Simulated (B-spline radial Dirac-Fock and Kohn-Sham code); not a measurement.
Bh⁴⁺ 4f7/2: cross section and angular parameters

System: Bh⁴⁺, [Rn] 5f14 6d3 (predicted ground configuration); threshold 852.5 eV (orbital energy of the model). Calculated with a radial atomic solver, using Dirac-Hartree-Slater photoionisation with a Latter tail; cross sections with all multipoles, angular parameters from the dipole term and its interference with E2.

Input of the calculation (task.json; shells as n, l, electrons):

```json
{"items": [{
  "Z": 107,
  "q": 4,
  "cfg": [[1, 0, 2], [2, 0, 2], [2, 1, 6], [3, 0, 2], [3, 1, 6], [3, 2, 10], [4, 0, 2], [4, 1, 6], [4, 2, 10], [4, 3, 14], [5, 0, 2], [5, 1, 6], [5, 2, 10], [5, 3, 14], [6, 0, 2], [6, 1, 6], [6, 2, 3]],
  "A": 270,
  "rrms": 5.9733,
  "do": "xps",
  "hv": [97.5, 100, 118.0, 183.0, 210.0, 216.0, 317.0, 444.0, 510.0, 600, 623.0, 800, 850.0, 1000.0, 1040.0, 1320.0, 1486.9, 2000, 2810.0, 2984.4, 3950.0, 4010.0, 4320.0, 4920.0, 5630.0, 6000, 8660.0, 9251.7, 9770.0, 12800.0]
}]}
```

Run with: `python xray2_run.py task.json out`

```csv
hν (eV),σ (kb),β,γ,δ
1000,1970,0.479,-0.020,-0.005
1040,1810,0.406,-0.029,-0.007
1320,1080,0.514,-0.086,-0.006
1486.9,823,0.635,-0.101,0.005
2000,386,0.874,-0.058,0.039
2810,145,1.022,0.124,0.080
2984.4,120,1.037,0.170,0.088
3950,49.4,1.070,0.422,0.125
4010,47.0,1.070,0.437,0.127
4320,36.7,1.069,0.514,0.138
4920,23.7,1.061,0.654,0.159
5630,14.9,1.045,0.808,0.182
6000,11.9,1.035,0.883,0.194
8660,3.10,0.953,1.329,0.280
9251.7,?,?,?,?
9770,1.96,0.920,1.476,0.314
12800,0.684,0.838,1.798,0.407
```

Q: Give the values at Ga Kα (9251.7 eV).

A: σ = 2.42 kb, β = 0.935, γ = 1.410, δ = 0.298.
